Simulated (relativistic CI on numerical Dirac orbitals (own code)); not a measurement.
## What each ingredient does to the levels of Pa LXIX

Base calculation: Dirac-Coulomb-Breit CI, separate exchange-only KLI orbitals for each configuration, QED by a radiative potential, unscaled Slater integrals.

Configurations in the expansion (outside the closed core [Ne]): 3s²3p⁶3d⁵, 3s²3p⁵3d⁶, 3s²3p⁴3d⁷, 3s3p⁶3d⁶, 3p⁶3d⁷, 3s3p⁵3d⁷, 3s²3p⁶3d⁴4s, 3s²3p⁶3d⁴4p, 3s²3p⁴3d⁶4s, 3s²3p⁵3d⁵4s, 3s²3p⁶3d⁴4f, 3s²3p⁶3d³4s², 3s3p⁶3d⁵4s. Levels of other configurations are missing.

The lowest level and the first level of each name with at least 55 % of one term (blank where a level has no safe partner in the second run):

```json
{"Level": "3s²3p⁶3d⁵ ²D5/2", "Base (eV)": "0.000", "Shift (eV)": "0.000"}
{"Level": "3s²3p⁶3d⁵ ²D3/2", "Base (eV)": "233.666", "Shift (eV)": "-0.445"}
{"Level": "3s²3p⁶3d⁵ ⁴G9/2", "Base (eV)": "372.333", "Shift (eV)": "-0.883"}
{"Level": "3s²3p⁶3d⁵ ²I13/2", "Base (eV)": "375.067", "Shift (eV)": "-0.886"}
{"Level": "3s²3p⁶3d⁵ ⁴D1/2", "Base (eV)": "380.860", "Shift (eV)": "-0.881"}
{"Level": "3s²3p⁶3d⁵ ²G7/2", "Base (eV)": "392.327", "Shift (eV)": "-0.881"}
{"Level": "3s²3p⁶3d⁵ ⁴F5/2", "Base (eV)": "396.215", "Shift (eV)": "-0.880"}
{"Level": "3s²3p⁶3d⁵ ²P3/2", "Base (eV)": "437.282", "Shift (eV)": "-0.877"}
{"Level": "3s²3p⁵3d⁶ ⁴H°13/2", "Base (eV)": "778.365", "Shift (eV)": "+1.238"}
{"Level": "3s²3p⁵3d⁶ ⁴I°15/2", "Base (eV)": "788.325", "Shift (eV)": "+1.238"}
```

At this charge energies of transitions that change n are usually good to better than 1 %, and those within a shell (Δn = 0) to a few per cent.

One thing was changed in a second run, which moved the levels as shown. Which?
A. configuration mixing switched off
B. Breit term removed
C. QED terms removed

C. QED terms removed. QED shifts follow the density of s (and p1/2) electrons at the nucleus, so configurations move by their count of such electrons; where none moves, the smaller shifts of p3/2 electrons and of j = l + 1/2 against j = l − 1/2 set the pattern.

LS names give the leading component of a level, which can be under half, so a name can repeat, a term be missing and a line seem to break the LS rules.

Of two timed runs behind this, the shorter took 1.5 s of wall time and the longer 1.8 s, on one thread (processor not recorded).
